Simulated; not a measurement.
A CCSD(T) single point on `C[O][SnH]([Cl])[S]C`.

```yaml
crystal:
  periodic: [false, false, false]
  atoms:
    - {symbol: C, position_ang: [-2.564183, 0.316776, 0.301473]}
    - {symbol: O, position_ang: [-1.628246, 0.913007, 1.173661]}
    - {symbol: Sn, position_ang: [0.271768, 0.881324, 0.758508]}
    - {symbol: Cl, position_ang: [0.577616, 1.912839, -1.316345]}
    - {symbol: S, position_ang: [0.912758, -1.394508, 0.487284]}
    - {symbol: C, position_ang: [2.270852, -1.234774, -0.711745]}
    - {symbol: H, position_ang: [-3.541885, 0.354215, 0.788286]}
    - {symbol: H, position_ang: [-2.633227, 0.855388, -0.650833]}
    - {symbol: H, position_ang: [-2.327326, -0.732632, 0.088633]}
    - {symbol: H, position_ang: [1.034704, 1.826133, 1.943256]}
    - {symbol: H, position_ang: [1.960995, -0.663620, -1.584867]}
    - {symbol: H, position_ang: [3.152008, -0.782112, -0.259310]}
    - {symbol: H, position_ang: [2.514177, -2.252048, -1.018001]}
basis:
  gaussian: {orbitals: def2-TZVPP}
correlation: {method: ccsd_t}
```

```sh
$ dft run in.yaml --threads 2 --pin off --events-out ev --progress --plain --max-ram 22528MiB --backend cuda --devices 0, --max-vram 18GiB
```

Log, shortened:

```
Functional definition: HF
2070 factors; integrals over basis functions are off by at most 1.0e-3 eV
mean field evaluation 1: about -33335.3929 eV, gradient 4.2e1 eV
mean field evaluation 2: about -33335.7336 eV, gradient 4.2e1 eV
mean field evaluation 4: about -33339.7513 eV, gradient 4.9e0 eV
mean field evaluation 8: about -33339.8358 eV, gradient 3.8e-1 eV
mean field evaluation 16: about -33339.8369 eV, gradient 1.9e-6 eV
mean field -33339.83688461 eV, -1225.2164069562 hartree, gradient 1.9e-6 eV, S^2 0.000000; 0 other end points of the search recorded, 0 dependent functions left out
17 core orbitals not correlated: weight in the atoms' cores, before any rotation towards them, 1.000 or more for the frozen orbitals, at most 0.000 for the correlated occupied ones
reference -33339.83688461 eV, -1225.2164069562 hartree; 24, 24 occupied and 284, 284 virtual orbitals, 2070 factors
second order -34.75185209 eV of doubles, -0.00000000 eV of singles
cycle   1  -35.10382074 eV  change   -3.5e-1 eV  update   1.3e-1
cycle   2  -35.94174864 eV  change   -8.4e-1 eV  update   4.0e-2
cycle   3  -36.13759982 eV  change   -2.0e-1 eV  update   2.3e-2
cycle   4  -36.12717675 eV  change    1.0e-2 eV  update   5.8e-3
cycle   5  -36.12101001 eV  change    6.2e-3 eV  update   3.0e-3
cycle   6  -36.12215538 eV  change   -1.1e-3 eV  update   1.1e-3
cycle   7  -36.12204775 eV  change    1.1e-4 eV  update   4.7e-4
cycle   8  -36.12189481 eV  change    1.5e-4 eV  update   1.5e-4
cycle   9  -36.12195299 eV  change   -5.8e-5 eV  update   5.7e-5
cycle  10  -36.12197543 eV  change   -2.2e-5 eV  update   2.0e-5
perturbative correction -1.43589170 eV, -0.0527680467 hartree
Total energy: -33377.39475174 eV, -1226.5966331157 hartree
```

Run time 8 s (2 threads of an AMD EPYC 7R13 on a shared host and a share of an NVIDIA H100 80 GB); peak host memory 1.4 GiB.

Correlation energy per correlated electron: -0.782 eV. T1 diagnostic: 0.0127.
